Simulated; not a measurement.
Values are calculated unless marked as measured or tabulated.
All-electron atom: Bh+ in [Rn] 5f14 6d4 7s2. Level of theory: Dirac Kohn-Sham, LDA (Slater exchange, Perdew-Wang correlation), spin-unpolarised, spherical densities, point nucleus; open shells fill j = l - 1/2 first (a radial shooting solver on a logarithmic mesh with Libxc functionals).

Radial electron density D(r) = 4 pi r^2 rho(r):

```
   r/bohr * D(r) (the largest magnitude, 216, reaches the edge; | marks zero)
0.0004693 |     *
0.0005463 |       *
0.0006411 |        *
0.0007464 |          *
0.0008759 |            *
  0.00102 |              *
 0.001197 |                 *
 0.001393 |                   *
 0.001635 |                       *
 0.001903 |                          *
 0.002233 |                             *
   0.0026 |                                 *
 0.003051 |                                     *
 0.003552 |                                        *
 0.004168 |                                           *
 0.004852 |                                             *
 0.005694 |                                              *
 0.006629 |                                              *
 0.007779 |                                             *
 0.009056 |                                            *
  0.01063 |                                         *
  0.01237 |                                        *
   0.0144 |                                       *
   0.0169 |                                        *
  0.01968 |                                           *
  0.02309 |                                               *
  0.02688 |                                                   *
  0.03155 |                                                      *
  0.03673 |                                                     *
   0.0431 |                                                  *
  0.05017 |                                              *
  0.05888 |                                            *
  0.06854 |                                              *
  0.08044 |                                                   *
  0.09364 |                                                      *
   0.1099 |                                                   *
   0.1279 |                                            *
   0.1501 |                                     *
   0.1748 |                                     *
   0.2051 |                                        *
   0.2388 |                                         *
   0.2802 |                                   *
   0.3262 |                         *
   0.3797 |                  *
   0.4456 |               *
   0.5188 |                *
   0.6088 |               *
   0.7087 |            *
   0.8317 |         *
   0.9682 |      *
    1.136 |    *
    1.323 |   *
    1.552 | *
    1.807 | *
    2.121 |*
    2.469 |*
    2.897 *
    3.373 *
    3.958 *
    4.608 *
    5.407 *
    6.295 *
    7.387 *
      8.6 *
```

D(r) has 5 maxima, at r = 0.00627, 0.0331, 0.0952, 0.228, 0.519 bohr, and minima at 0.0144, 0.0584, 0.165, 0.460 bohr, inside which lie 2.19, 10.64, 30.34, 63.97 electrons.

Timing: the run behind this needed 0.22 s on one thread (processor not recorded).
